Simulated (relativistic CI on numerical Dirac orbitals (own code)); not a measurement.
# Electric-dipole lines of Mt83+

Method of calculation: Dirac-Coulomb-Breit CI, separate exchange-only KLI orbitals for each configuration, model QED (radiative potential, 1s self-energy scaled to tabulated hydrogen-like ionisation energies), unscaled Slater integrals (own radial code, finite nucleus).

Configuration list (outside the closed core [Ne]): 3s2 3p6 3d8, 3s2 3p5 3d9, 3s2 3p4 3d10, 3s 3p6 3d9, 3p6 3d10, 3s 3p5 3d10, 3s2 3p6 3d7 4s, 3s2 3p6 3d7 4p, 3s2 3p6 3d7 4d, 3s2 3p4 3d9 4s, 3s2 3p5 3d8 4s, 3s2 3p6 3d7 4f, 3s2 3p4 3d9 4p, 3s2 3p6 3d6 4s2, 3s2 3p5 3d8 4p, 3s2 3p4 3d9 4d. Levels of other configurations are missing.

| λ vac (Å) | Lower | Upper | A (s⁻¹) | E lower (Ry) | E upper (Ry) |
| --- | --- | --- | --- | --- | --- |
| 2.4817 | 3s2 3p6 3d8 3F_4 [1] | 3s2 3p5 3d8 4s 3D°_3 [117] | 1.42e+14 | 0.000 | 367.193 |
| 2.4939 | 3s2 3p6 3d8 3F_3 [4] | 3s2 3p5 3d8 4s 3D°_2 [175] | 2.27e+14 | 30.897 | 396.291 |
| 2.4963 | 3s2 3p6 3d8 1G_4 [6] | 3s2 3p6 3d7 4p 1G°_4 [192] | 2.40e+14 | 32.513 | 397.556 |
| 2.4992 | 3s2 3p6 3d8 3F_4 [1] | 3s2 3p5 3d8 4s 3F°_4 [98] | 2.44e+14 | 0.000 | 364.623 |
| 2.5014 | 3s2 3p6 3d8 1G_4 [6] | 3s2 3p5 3d8 4s 1H°_5 [184] | 2.29e+14 | 32.513 | 396.809 |
| 2.5040 | 3s2 3p6 3d8 3F_3 [4] | 3s2 3p5 3d8 4s 3G°_4 [168] | 1.76e+14 | 30.897 | 394.822 |
| 2.5081 | 3s2 3p6 3d8 1D_2 [2] | 3s2 3p5 3d8 4s 3D°_3 [97] | 1.47e+14 | 1.171 | 364.504 |
| 2.5109 | 3s2 3p6 3d8 3F_4 [1] | 3s2 3p5 3d8 4s 3G°_5 [92] | 1.56e+14 | 0.000 | 362.918 |
| 2.7206 | 3s2 3p6 3d8 3F_4 [1] | 3s2 3p6 3d7 4p 3G°_5 [69] | 7.61e+13 | 0.000 | 334.951 |
| 4.1190 | 3s2 3p5 3d9 3F°_3 [15] | 3s2 3p4 3d10 1D_2 [59] | 1.84e+14 | 110.003 | 331.241 |
| 4.1413 | 3s2 3p6 3d8 1G_4 [6] | 3s2 3p5 3d9 3F°_3 [21] | 1.21e+14 | 32.513 | 252.557 |
| 4.3784 | 3s2 3p5 3d9 3F°_4 [10] | 3s 3p6 3d9 3D_3 [23] | 1.32e+14 | 76.238 | 284.366 |
| 10.841 | 3s2 3p6 3d7 4p 3F°_4 [32] | 3s2 3p6 3d7 4d 3D_3 [157] | 3.63e+13 | 301.949 | 386.008 |
| 11.031 | 3s2 3p6 3d7 4p 3G°_5 [33] | 3s2 3p6 3d7 4d 3H_6 [154] | 2.28e+13 | 302.123 | 384.736 |
| 11.232 | 3s2 3p6 3d7 4s 3F_4 [27] | 3s2 3p5 3d8 4s 3D°_3 [126] | 3.08e+13 | 288.495 | 369.629 |
| 11.471 | 3s2 3p6 3d8 3F_4 [1] | 3s2 3p5 3d9 3D°_3 [12] | 1.13e+13 | 0.000 | 79.440 |
| 11.538 | 3s2 3p6 3d7 4s 5F_5 [26] | 3s2 3p6 3d7 4p 3G°_5 [116] | 1.87e+13 | 288.010 | 366.987 |
| 11.606 | 3s2 3p6 3d7 4s 3D_3 [30] | 3s2 3p6 3d7 4p 3F°_4 [125] | 2.01e+13 | 290.879 | 369.395 |
| 11.661 | 3s2 3p6 3d7 4s 5F_5 [26] | 3s2 3p6 3d7 4p 5G°_6 [109] | 2.03e+13 | 288.010 | 366.154 |
| 11.675 | 3s2 3p6 3d7 4s 5F_5 [42] | 3s2 3p6 3d7 4p 5G°_6 [196] | 1.97e+13 | 319.779 | 397.834 |

Terms are leading LS components. Brackets give the number of a level in order of energy, since labels repeat. The list gives strong lines, with weight on those to low levels, without lines whose two gauges differ by over a factor of 2.5, among the lowest 200 of 1385 levels, so that lines to higher ones, which can be the strongest, are missing. Levels whose partners in the same complex of configurations lie outside the list can be far off, and so can their lines. Rates are taken at the computed energies, electric ones in the length gauge.

At this charge energies of transitions that change n are usually good to better than 1 %, and those within a shell (Δn = 0) to a few per cent.

LS names give the leading component of a level, which can be under half, so a name can repeat, a term be missing and a line seem to break the LS rules.

Time and hardware: the calculation behind this needed 1 s of wall time on one thread (processor not recorded).
